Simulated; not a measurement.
Harmonic frequencies (cm⁻¹) at PBE0-D4/def2-TZVP from the program: 62, 85, 122, 291, 305, 412, 593, 616, 801, 842, 844, 1016, 1108, 1162, 1213, 1338, 1435, 1453, 1459, 3031, 3108, 3119, 3150, 3196.

Each molecule was computed in one conformer, which needn't be the lowest.

**Question.** Which molecule is it?
A. `C=[C]([GaH2])[InH2]`
B. `CB(Cl)CBr`
C. `CCB(Cl)Br`
D. `O[SiH2][CH2][GaH2]`

**Answer.** B.

Wall-clock times of runs on species here: PBE0-D4/def2-TZVP vibrational analysis (4 runs), 63 s to 6.4 min each. They ran on 2 to 4 threads of AMD EPYC 7R13 or Arm Neoverse V1 (where recorded), plus one NVIDIA H100 GPU for one of the runs. Some shared hosts and GPUs; development build.
